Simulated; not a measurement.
Geometry optimisation, RKS PBE0-D4/cc-pVDZ.

Input file:

```yaml
crystal:
  periodic: [false, false, false]
  atoms:
    - { symbol: F, position_ang: [1.7474, -0.7833, 0.8148] }
    - { symbol: B, position_ang: [0.3582, -0.7486, 0.2546] }
    - { symbol: Cl, position_ang: [-0.5435, -2.3481, -0.0175] }
    - { symbol: C, position_ang: [-0.2871, 0.6351, -0.0955] }
    - { symbol: Cl, position_ang: [0.5685, 1.4817, -1.3566] }
    - { symbol: H, position_ang: [-0.4236, 1.2661, 0.8206] }
    - { symbol: H, position_ang: [-1.3587, 0.4291, -0.4661] }
basis:
  gaussian: { orbitals: cc-pVDZ }
hamiltonian:
  xc: pbe0
  dispersion: d4
relax:
  f_tol: 0.015
  max_steps: 40
```

Run as:

```bash
$ dft run input.yaml --threads 1 --pin off --max-ram 2048MiB --backend cpu --events-out ev --progress --plain --runs-dir out
```

Question: Where does it end, and by what steps?

Answer: The run converged. After 19 steps the energy has fallen by 0.789 eV; Cl3 moved furthest, 0.88 Å.

```csv
step,energy less start (eV),largest force component (eV/Å),accepted
0,0.0000,4.442,yes
1,-0.5940,2.332,yes
2,-0.5323,2.045,no
3,-0.7287,0.362,yes
4,-0.7397,0.187,yes
5,-0.7445,0.075,yes
6,-0.7465,0.072,yes
7,-0.7448,0.354,no
8,-0.7509,0.103,yes
9,-0.7548,0.244,yes
10,-0.7577,0.387,yes
11,-0.7803,0.107,yes
12,-0.7819,0.114,yes
13,-0.7742,0.526,no
14,-0.7874,0.052,yes
15,-0.7874,0.157,no
16,-0.7878,0.099,yes
17,-0.7884,0.129,yes
18,-0.7888,0.036,yes
19,-0.7888,0.002,yes
```

```xyz
7
Properties=species:S:1:pos:R:3
F 1.694 -0.966 0.031
B 0.398 -0.773 0.192
Cl -0.558 -2.107 0.830
C -0.319 0.575 -0.154
Cl 0.776 1.830 -0.796
H -0.815 0.976 0.744
H -1.115 0.398 -0.894
```

The run took 67 s on 1 thread of AMD EPYC 7R13 Processor (Zen 3) (shared host), peak memory 0.22 GiB.
